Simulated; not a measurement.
Stepwise reaction of dichlorosilane with methanol, as a gas-phase model of exchange steps in deposition or etching. ΔE in kJ/mol; ΔG adds harmonic PBE0-D4 terms to CCSD(T)/CBS, at 1 bar.

Isolated molecules relaxed with PBE0-D4/def2-TZVP; ΔE leaves out vibrations. CCSD(T)/CBS is the MP2 limit (def2-TZVPP, def2-QZVPP) plus CCSD(T) − MP2 in def2-TZVPP, frozen cores. This one scheme is used for every species. Functionals use def2-TZVPP. B3LYP here is the variant with VWN-RPA as its local correlation; programs differ in this. Each species was taken in one conformer, which may not be the lowest.

```
step                                   reaction  PBE-D4  B3LYP-D4  ωB97M-V  CCSD(T)/CBS  ΔG(600 K)
   1  `Cl[SiH2]Cl` + CH₃OH → `CO[SiH2]Cl` + HCl    -2.5     -12.0     -9.0         -9.9      -12.5
   2  `CO[SiH2]Cl` + CH₃OH → `CO[SiH2]OC` + HCl     4.7      -3.8     -1.3         -2.1       -0.1
```

Task: By hand: ΔE of the 2 steps together at CCSD(T)/CBS.

Result: (-9.9) + (-2.1) = -12.0 kJ/mol, or -6.0 kJ/mol a step.

In ΔE each step is higher than the one before. ΔG lies between -12.5 and -0.1 kJ/mol a step. PBE-D4 differs from CCSD(T)/CBS by 6.8 to 7.4 kJ/mol a step. Isolated molecules leave out the surface, adducts and barriers. Largest T1 diagnostic: 0.011.

Wall-clock times of runs on species here (2 to 13 atoms): PBE-D4/def2-TZVPP single point (5 runs), 0.25 to 2.9 s each on 2 to 4 threads; CCSD(T)/def2-QZVPP single point (2 runs), 0.95 to 87 s each on 2 threads. The processor was Intel Xeon Platinum 8259CL (where recorded). Some hosts were shared, so the times are rough. The program was a development build.
